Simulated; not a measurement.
Gas-phase electronic energies from the program, PBE0-D4/def2-TZVP geometries. CCSD(T)/CBS is the MP2 limit (def2-TZVPP, def2-QZVPP) plus CCSD(T) − MP2 in def2-TZVPP, frozen cores. DFT in def2-TZVPP. For Br outer-core shells are correlated without core-valence functions, which leaves a few kJ/mol of doubt a bond. Scalar relativity is left out up to krypton. One conformer a species, not always the lowest.

Reaction (formal exchange of groups at the Al–Si bond): `[CH3][Al]([SiH3])[Br]` + `C=CCC(C)C` → `C[CH](C)[Al]([CH3])[Br]` + `C=CC[SiH3]`

| species | r2SCAN energy (Eh) |
| --- | --- |
| `[CH3][Al]([SiH3])[Br]` | -3147.80109 |
| `C=CCC(C)C` | -235.77819 |
| `C[CH](C)[Al]([CH3])[Br]` | -2975.03805 |
| `C=CC[SiH3]` | -408.54385 |

Problem. Work out ΔE.

Solution. ΔE = (-2975.03805) + (-408.54385) − (-3147.80109) − (-235.77819) = -0.00262 Eh = -6.9 kJ/mol. CCSD(T)/CBS gives -4.8 kJ/mol.

Largest T1 diagnostic among the species: 0.011.

Wall times of runs on species here: PBE0-D4/def2-TZVP vibrational analysis (2 runs), 2 to 3.1 min each. They ran on 3 to 4 threads of Arm Neoverse N1 (where recorded), plus one NVIDIA H100 GPU for one of the runs. Some shared hosts and GPUs; development build.
